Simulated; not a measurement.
Reactions of `C[CH2][InH2]`.

Calculated with an electronic-structure code (gas phase, PBE0-D4/def2-TZVP geometries, no zero-point term in ΔE). CCSD(T)/CBS is the MP2 limit (def2-TZVPP, def2-QZVPP) plus CCSD(T) − MP2 in def2-TZVPP, frozen cores. This one scheme is used for every species. DFT in def2-TZVPP. def2 core potentials past Kr. For Ge, In, Se outer-core shells are correlated without core-valence functions, which leaves a few kJ/mol of doubt a bond. Scalar relativity is left out up to krypton. Each species was taken in one conformer, which may not be the lowest. Close contacts that the SMILES don't draw, and that count in the energies: In···F 2.49 Å in `CC(F)[SiH2][CH2][InH2]`.

```
                                                                      reaction  CCSD/CBS(def2) (kJ/mol)  ωB97X-V (kJ/mol)  CCSD(T)/CBS(def2) (kJ/mol)
                   `C[CH2][InH2]` + `CC(C)CCO` → `C[CH2][InH][CH](C)C` + `CCO`                       -1                 9                          -3
`C[CH2][InH2]` + `B[C@@H](F)[Si@@H](N)F` → `C[CH2][InH][NH2]` + `BC(F)[SiH2]F`                       51                59                          48
                                   `C[CH2][InH2]` + `CBS` → `CBSCC` + `[InH3]`                       18                 9                          18
                  `C[CH2][InH2]` + `C[NH][GeH3]` → `C[N]([GeH3])[InH2]` + `CC`                      -69               -63                         -72
                           `C[CH2][InH2]` + `CNBN` → `CN(C)BN` + `[CH3][InH2]`                       11                 7                           9
                                  `C[CH2][InH2]` + H₂Se → `[SeH][InH2]` + `CC`                     -159              -156                        -157
                                `C[CH2][InH2]` + CH₃NH₂ → `C[NH][InH2]` + `CC`                      -56               -55                         -57
                                  `C[CH2][InH2]` + CH₃OH → `C[O][InH2]` + `CC`                      -71               -73                         -72
               `C[CH2][InH2]` + `CC(F)[SiH3]` → `CC(F)[SiH2][CH2][InH2]` + CH₄                     -113              -108                        -117
                         `C[CH2][InH2]` + `O[SiH3]` → `[SiH3][O][InH2]` + `CC`                      -99               -99                         -99
```

Largest T1 diagnostic: 0.017, for `C[O][InH2]`.

Wall-clock times of runs on species here (3 to 19 atoms): PBE0-D4/def2-TZVPP single point (27 runs), 0.25 to 7 s each on 2 to 4 threads, plus one NVIDIA H100 GPU for 4 of the runs; CCSD(T)/def2-QZVPP single point (7 runs), 4.8 s to 4.8 min each on 2 threads, plus one NVIDIA H100 GPU for 2 of the runs; PBE0-D4/def2-TZVP relaxation (27 runs), 0.85 to 81 s each on 2 to 4 threads, plus one NVIDIA H100 GPU for 4 of the runs; PBE0-D4/def2-TZVP vibrational analysis (24 runs), 1.7 s to 3.5 min each on 2 to 4 threads, plus one NVIDIA H100 GPU for 2 of the runs. They ran on various AMD EPYC, Arm Neoverse and Intel Xeon processors (where recorded). Some hosts and some GPUs were shared with other jobs. The program was a development build.
